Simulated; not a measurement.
Program: an electronic-structure code.

Input file:

```yaml
crystal:
  periodic: [false, false, false]
  atoms:
    - { symbol: S, position_ang: [-1.289873, 1.460576, 1.328583] }
    - { symbol: Si, position_ang: [0.151829, 0.256998, 0.285882] }
    - { symbol: Cl, position_ang: [2.082841, 0.536133, 1.08922] }
    - { symbol: C, position_ang: [-0.113012, -1.314958, -0.679507] }
    - { symbol: O, position_ang: [0.151719, 0.013037, -1.395081] }
    - { symbol: H, position_ang: [-0.345408, 2.430497, 1.542229] }
    - { symbol: H, position_ang: [0.5525, -2.106841, -0.664273] }
    - { symbol: H, position_ang: [-0.980993, -1.825092, -1.261031] }
basis:
  gaussian: { orbitals: STO-3G }
hamiltonian:
  xc: lda
md:
  timestep: 2.0
  n_steps: 25
  ensemble: nvt
  temperature: 700.0
  initial_velocities: maxwell_boltzmann
  seed: 770475
  friction: 0.01
```

Launched with:

```bash
$ dft run input.yaml --threads 1 --pin off --max-ram 2048MiB --backend cpu --events-out ev --progress --plain --runs-dir out
```

Task: What does the program answer?

Result: The program refused the input.

```
Error: YAML parse error: error: line 19 column 13: unknown variant `nvt`, expected one of nve, nve_milne, nvt_langevin, nvt_nose_hoover, npt_langevin
  --> <input>:19:13
   |
17 |   timestep: 2.0
18 |   n_steps: 25
19 |   ensemble: nvt
   |             ^ unknown variant `nvt`, expected one of nve, nve_milne, nvt_langevin, nvt_nose_hoover, npt_langevin
20 |   temperature: 700.0
21 |   initial_velocities: maxwell_boltzmann
```

The LDA/STO-3G dynamics run behind this (8 atoms in its input) lasted 0.02 s of wall time on one thread of Arm Neoverse V2. The host was shared, and the program was a development build.
